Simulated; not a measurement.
All-electron atom: Ac4+ in [Hg] 6p5. Method: Dirac Kohn-Sham, PBE, spin-unpolarised, spherical densities, point nucleus; open shells fill j = l - 1/2 first; computed with a radial shooting solver on a logarithmic mesh with Libxc functionals.

X-ray form factor f0, the Fourier transform of the density (f0(0) = 85):

| sin(theta)/lambda (1/angstrom) | f0 (electrons) |
|---|---|
| 0.05 | 84.162 |
| 0.1 | 81.819 |
| 0.15 | 78.404 |
| 0.2 | 74.440 |
| 0.25 | 70.366 |
| 0.3 | 66.461 |
| 0.4 | 59.525 |
| 0.5 | 53.647 |
| 0.6 | 48.548 |
| 0.8 | 40.223 |
| 1 | 33.908 |
| 1.25 | 27.796 |
| 1.5 | 23.017 |
| 2 | 16.900 |

Time and hardware: the calculation behind this needed 0.25 s of wall time on one thread (processor not recorded).
